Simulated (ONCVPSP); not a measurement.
## Varying the ONCV potential for Th (Z = 90)

Base potential:

| Property | Result |
| --- | --- |
| Element | Th (Z = 90) |
| Generator | ONCVPSP 4.0.1 |
| Type | optimised norm-conserving Vanderbilt (ONCV) |
| Functional | LDA (Perdew-Wang 92) |
| Relativity | scalar-relativistic |
| Frozen core | [Xe] 4f14 5d10 |
| Valence charge | 12 |
| Reference configuration | 6s2 6p6 6d2 7s1.5 (charge +0.5) |
| Partial waves | 6s+7s: rc 2.55 bohr, ncon 4, nbas 8, qcut 5.3 1/bohr, 2 projectors; 6p: rc 2.45 bohr, ncon 4, nbas 8, qcut 4.6 1/bohr, 2 projectors, debl 3.6 Ha; 6d: rc 3.55 bohr, ncon 5, nbas 10, qcut 3.6 1/bohr, 2 projectors, debl 1.3 Ha; f scattering state at 0.16 Ha: rc 3.85 bohr, ncon 4, nbas 9, qcut 3.1 1/bohr, 2 projectors, debl 3.2 Ha |
| Local potential | polynomial inside 1.90 bohr (lpopt 3, dvloc0 -1 Ha) |
| Core correction | none |

In the f channel the program set the typed energies aside and used -0.253, 2.947 Ha.

All-electron outer shells of the reference configuration (LDA (PZ), scalar-relativistic, ld1.x):

```tsv
shell	level (eV)	outermost node (bohr)	outermost maximum (bohr)
6s	-49.08	0.81	1.40
6p	-26.38	0.92	1.67
7s	-7.07	1.81	3.45
6d	-5.93	1.12	2.43
```

Cutoffs, loose and tight: the cutoffs (Ha) at which the residual kinetic energy of the hardest occupied pseudo-wave falls to 1 and 0.1 mHa per electron. They do not see the model core or the augmentation charge, which bear on the density cutoff. Test errors are all-electron minus pseudo excitation energies from the reference, over the configurations 6s2 6p6 6d2 7s2; 6s2 6p6 6d2 7s1; 6s2 6p6 6d2 7s0; 6s2 6p6 6d2.5 7s1.5. A dash means not determined; rows that change the core or the reference have their own tests.

For the base: The cutoffs count occupied waves only; projector 2 of the f channel, the hardest unoccupied one, needs 24 Ha at the loose tolerance.

A true bound ghost makes a file unfit for plane-wave use even where its test errors are small: the radial tests pick states by their node count and pass the ghost by.

```tsv
change	outcome	cutoff, loose	cutoff, tight	bound ghosts	GHOST(+) flags above zero	largest test error (meV)
base	generated, projector energies reset by the program	9.0 Ha	11 Ha	none	s, p, f	-7.0
all radii scaled by about 0.78 (s 1.98, p 1.90, d 2.76, f 2.98 bohr); local potential polynomial inside 1.48 bohr (lpopt 3, dvloc0 -1 Ha)	failed: ERROR pspot: first pseudo wave function has node, program will stop	–	–	–	–	–
all radii scaled by about 0.87 (s 2.22, p 2.12, d 3.08, f 3.34 bohr); local potential polynomial inside 1.66 bohr (lpopt 3, dvloc0 -1 Ha)	generated, projector energies reset by the program	11 Ha	37 Ha	none	s, p, f	-5.7
all radii scaled by about 0.92 (s 2.34, p 2.26, d 3.26, f 3.54 bohr); local potential polynomial inside 1.74 bohr (lpopt 3, dvloc0 -1 Ha)	generated, projector energies reset by the program	10 Ha	20 Ha	none	s, p	-6.0
all radii scaled by about 1.07 (s 2.74, p 2.62, d 3.80, f 4.12 bohr); local potential polynomial inside 2.04 bohr (lpopt 3, dvloc0 -1 Ha)	generated, projector energies reset by the program	8.2 Ha	10 Ha	none	s	-8.0
all radii scaled by about 1.14 (s 2.92, p 2.80, d 4.06, f 4.40 bohr); local potential polynomial inside 2.18 bohr (lpopt 3, dvloc0 -1 Ha)	generated, projector energies reset by the program	7.6 Ha	9.7 Ha	none	none	-9.2
all radii scaled by about 1.30 (s 3.32, p 3.18, d 4.62, f 5.02 bohr); local potential polynomial inside 2.48 bohr (lpopt 3, dvloc0 -1 Ha)	generated, projector energies reset by the program	6.5 Ha	8.6 Ha	d	none	-14
```

Question: What comes out with this change to the base: all radii scaled by about 1.24 (s 3.16, p 3.04, d 4.40, f 4.76 bohr); local potential polynomial inside 2.36 bohr (lpopt 3, dvloc0 -1 Ha)?

Answer: outcome: generated, projector energies reset by the program; cutoff, loose: 6.8 Ha; cutoff, tight: 8.9 Ha; bound ghosts: none; GHOST(+) flags above zero: none; largest test error (meV): -11.

Reading the sweep of the scale of all radii (base = 1) (base included, trends over the rows without a ghost): The loose cutoff falls from 11 Ha at 0.87 to 6.8 Ha at 1.24. A larger radius leaves more room for a smooth pseudo-wave, so fewer plane waves are needed; a smaller one forces it to follow the all-electron wave where it bends sharply. The median size of the test errors (rows with all tests solved) stays near 1.2 meV. Bound ghosts are found at 1.3. The generation fails at 0.78.

Run times: 8 timed runs behind this (1 unconverged or failed) lasted 0.27 to 8.2 s of wall time each (median 7.2 s), on one thread (processor not recorded).
